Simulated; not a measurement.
Species: SiCl₂, charge 0, triplet. SiCl2 (SMILES Cl[Si]Cl, triplet).
B3LYP-D3(BJ)/def2-TZVP minimum from the program:
```
Si
Cl 1 2.0628
Cl 1 2.0628 2 118.36
```
Charge 0, spin multiplicity 3.

Atomisation energy term by term, kcal/mol (programs: the program). UHF or UKS for unpaired electrons; spin-orbit terms are left out. Cores are frozen in correlated methods. Rows without X2C or -DK are non-relativistic. CBS(X,Y): correlation extrapolated as X^-3, Hartree-Fock from the larger set (Q,5: extrapolated as (X+1)exp(-9√X)). A bracket is a step between two methods taken in the basis named. 'core' is core correlation in cc-pwCVTZ (1s frozen past Ne), 'X2C' scalar relativity in cc-pVTZ-DK, both at CCSD(T). The spin of Cl2Si (Cl[Si]Cl, triplet) was assumed, and the state is the lowest solution found for it. This triplet is an excited state: the ground state of SiCl₂ is a closed-shell singlet, whose atomisation energy is larger.

```json
[
 {"term": "Hartree-Fock", "basis": "CBS(cc-pV(Q+d)Z,cc-pV(5+d)Z)", "kcal/mol": "111.38"},
 {"term": "CCSD correlation", "basis": "CBS(cc-pV(Q+d)Z,cc-pV(5+d)Z)", "kcal/mol": "37.85"},
 {"term": "(T)", "basis": "CBS(cc-pV(Q+d)Z,cc-pV(5+d)Z)", "kcal/mol": "6.17"},
 {"term": "CCSDT(Q) - CCSD(T)", "basis": "cc-pV(D+d)Z", "kcal/mol": "0.43"},
 {"term": "core correlation", "basis": "cc-pwCVTZ", "kcal/mol": "-0.31"},
 {"term": "scalar relativity", "basis": "X2C, cc-pVTZ-DK", "kcal/mol": "-0.94"},
 {"term": "minus zero-point energy", "basis": "B3LYP-D3(BJ)/def2-TZVP, harmonic", "kcal/mol": "-1.71"},
 {"term": "sum: D0", "basis": "", "kcal/mol": "152.9"}
]
```
